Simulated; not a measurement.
Input (r2SCAN/def2-TZVPD):

Input:
```yaml
crystal:
  periodic: [false, false, false]
  atoms:
    - {symbol: C, position_ang: [-0.75978784, 0.05014517, 0.07071473]}
    - {symbol: C, position_ang: [0.75978784, -0.05014517, -0.07071473]}
    - {symbol: Cl, position_ang: [1.34153413, -1.61205362, 0.56736060]}
    - {symbol: Cl, position_ang: [1.55484951, 1.28751350, 0.80316919]}
    - {symbol: Cl, position_ang: [-1.55484951, -1.28751350, -0.80316919]}
    - {symbol: Cl, position_ang: [-1.34153413, 1.61205362, -0.56736060]}
    - {symbol: H, position_ang: [-1.05489891, -0.01286713, 1.11249249]}
    - {symbol: H, position_ang: [1.05489891, 0.01286713, -1.11249249]}
basis:
  gaussian:
    orbitals: def2-TZVPD
hamiltonian:
  xc: {name: r2SCAN}
magnetization: {spin_polarized: true, initial_magnetization: 2}
```

Output:

```
Functional definition: r2SCAN
integrals: 0.36 GiB planned
1570 factors; their error is unknown
mean field: 2.33 GiB planned
mean field evaluation 1: about -52182.1893 eV, gradient 3.9e1 eV
mean field evaluation 2: about -52136.8344 eV, gradient 9.4e1 eV
mean field evaluation 4: about -52189.2865 eV, gradient 2.8e0 eV
mean field evaluation 8: about -52189.3257 eV, gradient 1.7e-1 eV
mean field evaluation 16: about -52189.2959 eV, gradient 9.2e-3 eV
mean field evaluation 32: about -52189.2959 eV, gradient 1.4e-5 eV
mean field evaluation 64: about -52188.4250 eV, gradient 1.0e1 eV
mean field evaluation 96: about -52188.9324 eV, gradient 1.8e-5 eV
mean field evaluation 128: about -52188.6651 eV, gradient 2.5e-4 eV
mean field evaluation 160: about -52189.0267 eV, gradient 3.4e-1 eV
mean field evaluation 192: about -52188.7746 eV, gradient 2.1e0 eV
mean field evaluation 224: about -52187.7517 eV, gradient 5.1e0 eV
mean field evaluation 256: about -52187.9808 eV, gradient 2.4e0 eV
mean field -52189.29591542 eV, -1917.9212497165 hartree, gradient 2.7e-6 eV, S^2 2.005807; 24 other end points of the search recorded, 0 dependent functions left out
reference -52189.29596278 eV, -1917.9212514569 hartree; 42, 40 occupied and 234, 236 virtual orbitals, 1570 factors
Total energy: -52189.29596278 eV, -1917.9212514569 hartree
```

This state (charge 0, triplet) is run at the relaxed geometry of the species with charge 0 and multiplicity 1, and is a spin state other than that species' own.
